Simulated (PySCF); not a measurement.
Ga(F)(Cl)2(SH2) (Cl2FGaH2S), SMILES S.[F][Ga]([Cl])[Cl] (of its parts, which are bonded in the computed structure), neutral, multiplicity 1. Atoms are numbered in the order given.

```xyz
7

Ga     0.2685    -0.2734     0.0000
F     -0.1983    -1.9732     0.0000
Cl     0.9727     0.5182    -1.8764
Cl     0.9727     0.5182     1.8764
S     -2.1582     0.5735     0.0000
H     -2.5393    -0.2799     0.9813
H     -2.5393    -0.2799    -0.9813
```
Charge 0, spin multiplicity 1.

Coordinates come from a B3LYP-D3(BJ)/def2-SVP optimisation. The geometry has at least one imaginary mode, so it is a saddle point at that level. The structure was generated by enumeration; whether it is a known compound was not checked.

Level of theory: PBE/def2-TZVP (PySCF).

Atomic charges (e):

```csv
atom,Löwdin,IAO
Ga1,-0.75,0.81
F2,-0.11,-0.52
Cl3,0.18,-0.31
Cl4,0.18,-0.31
S5,0.34,0.03
H6,0.08,0.14
H7,0.08,0.14
```
